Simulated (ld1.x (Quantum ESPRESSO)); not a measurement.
# Pm (Z = 61): ultrasoft pseudisation with LDA (PZ), non-relativistic reference atom.

| Item | Value |
| --- | --- |
| Element | Pm (Z = 61) |
| Generator | ld1.x (Quantum ESPRESSO) 7.5 |
| Type | ultrasoft |
| Functional | LDA (PZ) |
| Relativity | non-relativistic |
| Frozen core | [Kr] |
| Valence charge | 25 |
| Reference configuration | 4d10 4f4 5s2 5p6 5d1 6s2 6p0 |
| Partial waves | 5s (bound): rcut 1.90, rcutus 2.45 bohr; 6s (bound): rcut 1.90, rcutus 2.45 bohr; 5p (bound): rcut 2.45, rcutus 2.90 bohr; 6p (bound, empty): rcut 2.45, rcutus 2.90 bohr; 4d (bound): rcut 0.90, rcutus 0.95 bohr; 5d (bound): rcut 0.90, rcutus 0.95 bohr; 4f (bound): rcut 0.75, rcutus 1.00 bohr; 4f channel at -0.05 Ry: rcut 0.75, rcutus 1.00 bohr |
| Local potential | all-electron potential smoothed inside 1.00 bohr (lloc = -1) |
| Core correction | none |
| Augmentation charge | PSQ, inside the norm-conserving radii |

What the tests gave:

```
Configuration tests                       : test run stopped at test 1 of 9 (negative rho)
Lowest eigenvalue of the overlap operator : -0.83 (p channel); it is negative, so in a basis up to 400 Ry S is not positive definite and the file is unfit for use
Density cutoff estimated by the generator : 1003 Ry
```

The ghost test of this file was not conclusive. Its overlap operator is not positive definite in a basis up to 400 Ry (lowest eigenvalue s -0.03, p -0.83), so the file is unfit for use: the generalised eigenproblem breaks down once the basis is large enough, and its test numbers describe a broken file.

Generation and tests took about 2.7 s on one core of a shared server CPU.
